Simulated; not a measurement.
Program: an electronic-structure code. Geometries: PBE0-D4/def2-TZVP. ΔE: electronic, gas phase. CCSD(T)/CBS is the MP2 limit (def2-TZVPP, def2-QZVPP) plus CCSD(T) − MP2 in def2-TZVPP, frozen cores. This one scheme is used for every species. DFT in def2-TZVPP. HSE06 is defined as in plane-wave codes. For Br outer-core shells are correlated without core-valence functions, which leaves a few kJ/mol of doubt a bond. Scalar relativity is left out up to krypton.

`Br[SiH](Br)Br` + CH₄ → `C[SiH](Br)Br` + HBr  (formal exchange of groups at the Si–Br bond)

```csv
level,ΔE (kcal/mol)
BHLYP-D4,20.4
CAM-B3LYP-D4,18.8
r2SCAN0,19.9
HSE06,19.6
RPA@PBE/def2-TZVPP,17.7
SCS-MP2/def2-TZVPP,19.6
HF/def2-QZVPP,19.4
SCS-MP2/def2-QZVPP,20.2
```

What does CCSD(T)/CBS give? (Best estimate.)

The program gave: +19.8 kcal/mol. The listed levels differ from it by 0.6, -1.0, 0.1, -0.2, -2.1, -0.2, -0.4, 0.4 kcal/mol.

Largest T1 diagnostic among the species: 0.008.

Leaving LDA and LC-ωPBE aside and taking each functional with its dispersion term where it has one, the values spread over 1.6 kcal/mol, from CAM-B3LYP-D4 to BHLYP-D4. LDA lies −1.4 kcal/mol from PBE without D4. At CCSD(T), def2-SVP lies −2.0 kcal/mol from the extrapolated value and def2-TZVPP −1.4 kcal/mol.

CCSD(T)/CBS has its own doubt, a few kJ/mol and more with outer-core shells, so smaller differences from it don't rank the levels.

Wall times of runs on species here (2 to 8 atoms): LC-wPBE/def2-TZVPP single point (2 runs), 0.55 to 2.2 s each; PBE0-D4/def2-TZVP vibrational analysis (4 runs), 1.7 s to 4.1 min each. They ran on 2 to 4 threads of AMD EPYC 7R13 or Intel Xeon Platinum 8488C (where recorded). Some hosts were shared with other jobs. The program was a development build.
